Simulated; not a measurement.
Species: the phosphorus ion P3+. Configuration: [Ne] 3s1 4f1 (not the ground configuration).

Calculated with a radial shooting solver on a logarithmic mesh with Libxc functionals: non-relativistic Kohn-Sham, PBE, spin-polarised, spherical densities, point nucleus; open shells are filled with parallel spins first.

Energy parts (eV):
total: -9184.653
kinetic: 9174.367
electron-nucleus: -21316.615
Hartree: 3548.096
exchange-correlation: -590.501

Orbitals (lengths in bohr, moments of r in powers of bohr; r(max) is where P^2 peaks):
orbital  occ.  eigenvalue (eV)   r(max)
1s up       1        -2129.268  0.06803
1s down     1        -2129.042  0.06803
2s up       1        -222.1379   0.4196
2s down     1        -221.7336   0.4197
2p up       3        -173.7808   0.3535
2p down     3        -173.3895   0.3534
3s up       1         -52.5978    1.438
4f up       1         -12.0445    3.849

The highest occupied level is 4f up at -12.044 eV. Summed over all electrons, <r^2> = 25.64 bohr^2, which gives a Langevin (diamagnetic) susceptibility term of -20.3 x 10^-6 cm^3/mol. The spin density at the nucleus is 9.929 e/bohr^3 (1s 0.133, 2s -0.090, 3s 9.886), a Fermi contact field of 521 T. Virial ratio -V/T = 2.00112.

The run behind this took 0.1 s on one thread (processor not recorded).
